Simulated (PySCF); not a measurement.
PySCF job for BeF, SMILES [Be][F], multiplicity 2, ωB97X/def2-TZVPD. Geometry: B3LYP-D3(BJ)/def2-TZVPD. The multiplicity is an assumed one; other spin states were not compared.

```python
import numpy as np
from pyscf import gto, scf, dft, lo
from pyscf.data import radii
from pyscf.prop.polarizability import uks as pol

mol = gto.M(
    atom='''
    Be    0.00000000    0.00000000   -0.94967989
    F     0.00000000    0.00000000    0.42207995
    ''',
    basis='def2-TZVPD',
    charge=0,
    spin=1,
    max_memory=1600,
    verbose=4,
)
mf = dft.UKS(mol, xc='wb97x').density_fit(auxbasis='def2-universal-jkfit')
mf.grids.level = 3
mf.conv_tol = 1e-10
mf.max_cycle = 100
mf.kernel()
fine, coarse = mf.grids, dft.Grids(mol).set(level=1).build(with_non0tab=True)
for _ in range(3):  # follow internal instabilities
    mf.grids = coarse
    mo, _, stable, _ = mf.stability(return_status=True, nroots=4)
    mf.grids = fine
    if stable:
        break
    mf.kernel(mf.make_rdm1(mo, mf.mo_occ))
mf.analyze()

# [left out here: the lines that compute and print the populations, bond orders and multipoles]
```

Output:

```
PySCF version 2.14.0

[INPUT] verbose = 4
[INPUT] num. atoms = 2
[INPUT] num. electrons = 13
[INPUT] charge = 0
[INPUT] spin (= nelec alpha-beta = 2S) = 1
[INPUT] symmetry False subgroup None
[INPUT] Mole.unit = angstrom
[INPUT] Symbol           X                Y                Z      unit          X                Y                Z       unit  Magmom
[INPUT]  1 Be     0.000000000000   0.000000000000  -0.949679890000 AA    0.000000000000   0.000000000000  -1.794634898107 Bohr   0.0
[INPUT]  2 F      0.000000000000   0.000000000000   0.422079950000 AA    0.000000000000   0.000000000000   0.797615508170 Bohr   0.0

nuclear repulsion = 13.8875472496119
number of shells = 24
number of NR pGTOs = 86
number of NR cGTOs = 62
basis = def2-TZVPD
ecp = {}


[settings echo left out]
init E= -114.626414715326
  alpha nocc = 7  HOMO = -0.219404884072176  LUMO = 0.0405004874119294
  beta  nocc = 6  HOMO = -0.625442104069313  LUMO = -0.219404884072141

WARN: HOMO -0.219404884072176 >= LUMO -0.219404884072141

cycle= 1 E= -114.537834055533  delta_E= 0.0886  |g|= 0.447  |ddm|= 0.92
  alpha nocc = 7  HOMO = -0.316331531087123  LUMO = 0.102851885428749
  beta  nocc = 6  HOMO = -0.36090963619842  LUMO = -0.0396677479823424
  HOMO = -0.316331531087  LUMO = -0.0396677479823  gap/eV = 7.52840
cycle= 2 E= -114.518666785784  delta_E= 0.0192  |g|= 0.612  |ddm|= 0.705
  alpha nocc = 7  HOMO = -0.316445587078626  LUMO = 0.097018002260245
  beta  nocc = 6  HOMO = -0.522465720954574  LUMO = -0.0324204347186594
  HOMO = -0.316445587079  LUMO = -0.0324204347187  gap/eV = 7.72872
cycle= 3 E= -114.622832767461  delta_E= -0.104  |g|= 0.0315  |ddm|= 0.311
  alpha nocc = 7  HOMO = -0.315889122742853  LUMO = 0.117826334264967
  beta  nocc = 6  HOMO = -0.533295192126201  LUMO = 0.0433620772253391
  HOMO = -0.315889122743  LUMO = 0.0433620772253  gap/eV = 9.77572
cycle= 4 E= -114.624876617722  delta_E= -0.00204  |g|= 0.0116  |ddm|= 0.0898
  alpha nocc = 7  HOMO = -0.315667537029803  LUMO = 0.121413297686708
  beta  nocc = 6  HOMO = -0.534854166973218  LUMO = 0.0626693340158297
  HOMO = -0.31566753703  LUMO = 0.0626693340158  gap/eV = 10.29507
cycle= 5 E= -114.625182488904  delta_E= -0.000306  |g|= 0.00384  |ddm|= 0.0477
  alpha nocc = 7  HOMO = -0.315352347484364  LUMO = 0.121514308278473
  beta  nocc = 6  HOMO = -0.534008998319871  LUMO = 0.0671593460258801
  HOMO = -0.315352347484  LUMO = 0.0671593460259  gap/eV = 10.40867
cycle= 6 E= -114.625203643745  delta_E= -2.12e-05  |g|= 0.0009  |ddm|= 0.0136
  alpha nocc = 7  HOMO = -0.315447770570096  LUMO = 0.12130365232333
  beta  nocc = 6  HOMO = -0.533969005104427  LUMO = 0.0679553418969046
  HOMO = -0.31544777057  LUMO = 0.0679553418969  gap/eV = 10.43293
cycle= 7 E= -114.625204715572  delta_E= -1.07e-06  |g|= 0.000387  |ddm|= 0.00348
  alpha nocc = 7  HOMO = -0.31545549291279  LUMO = 0.12143026858721
  beta  nocc = 6  HOMO = -0.534009912089762  LUMO = 0.0681328899564055
  HOMO = -0.315455492913  LUMO = 0.0681328899564  gap/eV = 10.43797
cycle= 8 E= -114.625204794061  delta_E= -7.85e-08  |g|= 9.4e-05  |ddm|= 0.00343
  alpha nocc = 7  HOMO = -0.315461204529626  LUMO = 0.121470558033147
  beta  nocc = 6  HOMO = -0.534049507978169  LUMO = 0.0683172839251263
  HOMO = -0.31546120453  LUMO = 0.0683172839251  gap/eV = 10.44314
cycle= 9 E= -114.625204811472  delta_E= -1.74e-08  |g|= 2.89e-05  |ddm|= 0.000378
  alpha nocc = 7  HOMO = -0.315461332649562  LUMO = 0.121487656802568
  beta  nocc = 6  HOMO = -0.534054661607438  LUMO = 0.068352899295523
  HOMO = -0.31546133265  LUMO = 0.0683528992955  gap/eV = 10.44412
cycle= 10 E= -114.625204812743  delta_E= -1.27e-09  |g|= 9.45e-06  |ddm|= 0.000179
  alpha nocc = 7  HOMO = -0.315461660659018  LUMO = 0.121485740395183
  beta  nocc = 6  HOMO = -0.534056758794534  LUMO = 0.0683552899417883
  HOMO = -0.315461660659  LUMO = 0.0683552899418  gap/eV = 10.44419
cycle= 11 E= -114.625204812854  delta_E= -1.1e-10  |g|= 4.09e-06  |ddm|= 8.35e-05
  alpha nocc = 7  HOMO = -0.315461726043893  LUMO = 0.121483578425189
  beta  nocc = 6  HOMO = -0.534057131344793  LUMO = 0.0683552754495141
  HOMO = -0.315461726044  LUMO = 0.0683552754495  gap/eV = 10.44419
cycle= 12 E= -114.625204812875  delta_E= -2.1e-11  |g|= 1.52e-06  |ddm|= 4.82e-05
  alpha nocc = 7  HOMO = -0.315461755145364  LUMO = 0.121482674096865
  beta  nocc = 6  HOMO = -0.534057048361406  LUMO = 0.0683553247470794
  HOMO = -0.315461755145  LUMO = 0.0683553247471  gap/eV = 10.44419
Extra cycle  E= -114.625204812877  delta_E= -2.36e-12  |g|= 5.89e-07  |ddm|= 2.02e-05
converged SCF energy = -114.625204812877  <S^2> = 0.75086996  2S+1 = 2.0008698
tot grids = 10384
uhf_internal: lowest eigs of H = [0.29308553 0.29308777 0.44062401 0.47821198]
<class 'pyscf.df.df_jk.DFUKS'> wavefunction is stable in the internal stability analysis
**** SCF Summaries ****
Total Energy =                        -114.625204812876973
Nuclear Repulsion Energy =              13.887547249611858
[...]
MO #33  energy= 1.04259254624449   | 1.17555056776537   occ= 0 | 0
MO #34  energy= 1.04259254624456   | 1.17555056776543   occ= 0 | 0
MO #35  energy= 1.17852626634488   | 1.21126613880472   occ= 0 | 0
MO #36  energy= 1.44469321884533   | 1.46039297833087   occ= 0 | 0
MO #37  energy= 2.32085278696378   | 2.32553800271133   occ= 0 | 0
MO #38  energy= 2.32085278696386   | 2.32553800271142   occ= 0 | 0
MO #39  energy= 2.34254813086971   | 2.34181254067891   occ= 0 | 0
MO #40  energy= 2.34255709278162   | 2.34182012213707   occ= 0 | 0
MO #41  energy= 2.68862207443502   | 2.70576034780048   occ= 0 | 0
MO #42  energy= 3.45927093850712   | 3.46152628374231   occ= 0 | 0
MO #43  energy= 3.45927093850716   | 3.46152628374233   occ= 0 | 0
MO #44  energy= 3.56028151578045   | 3.57636825894446   occ= 0 | 0
MO #45  energy= 4.21495825174728   | 4.21766153341819   occ= 0 | 0
MO #46  energy= 5.57844439419268   | 5.57318086183784   occ= 0 | 0
MO #47  energy= 5.57844439419274   | 5.57318086183788   occ= 0 | 0
MO #48  energy= 6.36007448059018   | 6.37181947560697   occ= 0 | 0
MO #49  energy= 6.96196963201887   | 6.96197530013893   occ= 0 | 0
MO #50  energy= 6.96198409063744   | 6.96198963002354   occ= 0 | 0
MO #51  energy= 6.98032647868079   | 6.9793881830469    occ= 0 | 0
MO #52  energy= 6.98032647868084   | 6.97938818304699   occ= 0 | 0
MO #53  energy= 6.99658617516474   | 6.99819054280981   occ= 0 | 0
MO #54  energy= 6.99658617516475   | 6.99819054280983   occ= 0 | 0
MO #55  energy= 7.14338483106143   | 7.15826438249312   occ= 0 | 0
MO #56  energy= 7.45801556161882   | 7.47625021261831   occ= 0 | 0
MO #57  energy= 8.53776098615648   | 8.53697503982374   occ= 0 | 0
MO #58  energy= 8.53790967368722   | 8.53712350500038   occ= 0 | 0
MO #59  energy= 8.53872396920491   | 8.540141689787     occ= 0 | 0
MO #60  energy= 8.53872396920497   | 8.54014168978705   occ= 0 | 0
MO #61  energy= 8.8339405006848    | 8.83809450289739   occ= 0 | 0
MO #62  energy= 56.9936815773811   | 56.9940345853649   occ= 0 | 0

To work with the spin densities directly, `use mulliken_meta_spin()` only printing them here.

 ** Mulliken spin pop alpha/beta on meta-lowdin orthogonal AOs **
 ** Mulliken Spin Density (per AO)  **
spin_pop of  0 Be 1s        0.00002
spin_pop of  0 Be 2s        0.79978
spin_pop of  0 Be 3s        0.00009
spin_pop of  0 Be 4s        0.00000
spin_pop of  0 Be 5s        0.00003
spin_pop of  0 Be 2px       0.00323
spin_pop of  0 Be 2py       0.00323
spin_pop of  0 Be 2pz       0.09964
spin_pop of  0 Be 3px      -0.00002
spin_pop of  0 Be 3py      -0.00002
spin_pop of  0 Be 3pz       0.00025
spin_pop of  0 Be 4px       0.00000
spin_pop of  0 Be 4py       0.00000
spin_pop of  0 Be 4pz       0.00097
spin_pop of  0 Be 5px       0.00006
spin_pop of  0 Be 5py       0.00006
spin_pop of  0 Be 5pz       0.00022
spin_pop of  0 Be 3dxy     -0.00000
spin_pop of  0 Be 3dyz     -0.00043
spin_pop of  0 Be 3dz^2     0.01097
spin_pop of  0 Be 3dxz     -0.00043
spin_pop of  0 Be 3dx2-y2    0.00000
spin_pop of  1 F 1s        0.00000
spin_pop of  1 F 2s        0.02600
spin_pop of  1 F 3s        0.02901
spin_pop of  1 F 4s        0.00225
spin_pop of  1 F 5s        0.00046
spin_pop of  1 F 6s        0.00086
spin_pop of  1 F 2px      -0.00388
spin_pop of  1 F 2py      -0.00388
spin_pop of  1 F 2pz       0.01240
spin_pop of  1 F 3px       0.00051
spin_pop of  1 F 3py       0.00051
spin_pop of  1 F 3pz       0.00087
spin_pop of  1 F 4px      -0.00002
spin_pop of  1 F 4py      -0.00002
spin_pop of  1 F 4pz       0.00807
spin_pop of  1 F 5px      -0.00004
spin_pop of  1 F 5py      -0.00004
spin_pop of  1 F 5pz       0.00421
spin_pop of  1 F 3dxy      0.00000
spin_pop of  1 F 3dyz      0.00015
spin_pop of  1 F 3dz^2     0.00069
spin_pop of  1 F 3dxz      0.00015
spin_pop of  1 F 3dx2-y2    0.00000
spin_pop of  1 F 4dxy     -0.00000
spin_pop of  1 F 4dyz      0.00021
spin_pop of  1 F 4dz^2     0.00008
spin_pop of  1 F 4dxz      0.00021
spin_pop of  1 F 4dx2-y2    0.00000
spin_pop of  1 F 5dxy      0.00000
spin_pop of  1 F 5dyz      0.00023
spin_pop of  1 F 5dz^2     0.00309
spin_pop of  1 F 5dxz      0.00023
spin_pop of  1 F 5dx2-y2    0.00000
spin_pop of  1 F 4f-3      0.00000
spin_pop of  1 F 4f-2      0.00000
spin_pop of  1 F 4f-1      0.00000
spin_pop of  1 F 4f+0      0.00005
spin_pop of  1 F 4f+1      0.00000
spin_pop of  1 F 4f+2      0.00000
spin_pop of  1 F 4f+3      0.00000
 ** Mulliken Spin Density (per atom)  **
spin density of  0 Be =      0.91765
spin density of  1 F =      0.08235
 ** Mulliken pop alpha/beta on meta-lowdin orthogonal AOs **
 ** Mulliken pop       alpha | beta **
pop of  0 Be 1s        0.99996 | 0.99994
pop of  0 Be 2s        0.86184 | 0.06206
pop of  0 Be 3s        0.00083 | 0.00074
pop of  0 Be 4s        0.00001 | 0.00001
pop of  0 Be 5s        0.00008 | 0.00005
pop of  0 Be 2px       0.01203 | 0.00879
pop of  0 Be 2py       0.01203 | 0.00879
pop of  0 Be 2pz       0.10839 | 0.00875
pop of  0 Be 3px       0.00188 | 0.00189
pop of  0 Be 3py       0.00188 | 0.00189
pop of  0 Be 3pz       0.00273 | 0.00248
pop of  0 Be 4px       0.00000 | 0.00000
pop of  0 Be 4py       0.00000 | 0.00000
pop of  0 Be 4pz       0.00178 | 0.00081
pop of  0 Be 5px       0.00041 | 0.00036
pop of  0 Be 5py       0.00041 | 0.00036
pop of  0 Be 5pz       0.00118 | 0.00096
pop of  0 Be 3dxy      0.00000 | 0.00000
pop of  0 Be 3dyz      0.00029 | 0.00072
pop of  0 Be 3dz^2     0.01112 | 0.00016
pop of  0 Be 3dxz      0.00029 | 0.00072
pop of  0 Be 3dx2-y2    0.00000 | 0.00000
pop of  1 F 1s        0.99999 | 0.99999
pop of  1 F 2s        0.98678 | 0.96078
pop of  1 F 3s        0.02954 | 0.00053
pop of  1 F 4s        0.00229 | 0.00005
pop of  1 F 5s        0.00066 | 0.00020
pop of  1 F 6s        0.00100 | 0.00015
pop of  1 F 2px       0.97760 | 0.98148
pop of  1 F 2py       0.97760 | 0.98148
pop of  1 F 2pz       0.96833 | 0.95593
pop of  1 F 3px       0.00306 | 0.00256
pop of  1 F 3py       0.00306 | 0.00256
pop of  1 F 3pz       0.00121 | 0.00034
pop of  1 F 4px       0.00001 | 0.00002
pop of  1 F 4py       0.00001 | 0.00002
pop of  1 F 4pz       0.00987 | 0.00180
pop of  1 F 5px       0.00034 | 0.00038
pop of  1 F 5py       0.00034 | 0.00038
pop of  1 F 5pz       0.00458 | 0.00037
pop of  1 F 3dxy      0.00000 | 0.00000
pop of  1 F 3dyz      0.00188 | 0.00174
pop of  1 F 3dz^2     0.00373 | 0.00303
pop of  1 F 3dxz      0.00188 | 0.00174
pop of  1 F 3dx2-y2    0.00000 | 0.00000
pop of  1 F 4dxy      0.00000 | 0.00000
pop of  1 F 4dyz      0.00147 | 0.00126
pop of  1 F 4dz^2     0.00066 | 0.00057
pop of  1 F 4dxz      0.00147 | 0.00126
pop of  1 F 4dx2-y2    0.00000 | 0.00000
pop of  1 F 5dxy      0.00000 | 0.00000
pop of  1 F 5dyz      0.00101 | 0.00077
pop of  1 F 5dz^2     0.00329 | 0.00020
pop of  1 F 5dxz      0.00101 | 0.00077
pop of  1 F 5dx2-y2    0.00000 | 0.00000
pop of  1 F 4f-3      0.00000 | 0.00000
pop of  1 F 4f-2      0.00000 | 0.00000
pop of  1 F 4f-1      0.00004 | 0.00003
pop of  1 F 4f+0      0.00015 | 0.00010
pop of  1 F 4f+1      0.00004 | 0.00003
pop of  1 F 4f+2      0.00000 | 0.00000
pop of  1 F 4f+3      0.00000 | 0.00000
In total             7.00000 | 6.00000
 [note: PySCF takes these on meta-Lowdin orbitals]
 ** Mulliken atomic charges   ( Nelec_alpha | Nelec_beta ) **
charge of  0Be =      0.88335  (     2.01715      1.09950 )
charge of  1F =     -0.88335  (     4.98285      4.90050 )
Dipole moment(X, Y, Z, Debye): -0.00000,  0.00000, -1.19976
Mulliken charges [ 0.0905 -0.0905] spin [ 1.0099 -0.0099]
lowdin charges [ 0.3751 -0.3751] spin [0.8532 0.1468]
meta_lowdin charges [ 0.8834 -0.8834] spin [0.9176 0.0824]
bond order Be1-F2: Mayer 1.268, Wiberg (Lowdin) 1.779
dipole / D [-0.      0.     -1.1998] traceless quadrupole (Buckingham) / D A [[ 1.4278 -0.     -0.    ]
 [-0.      1.4278 -0.    ]
 [-0.     -0.     -2.8556]]
ESP charges [ 0.2329 -0.2329]
Isotropic polarizability 28.5489156785
Polarizability anisotropy 10.3726178494
```

The calculation finished and met its thresholds.

Cost: about 8 core-seconds (a rough figure).
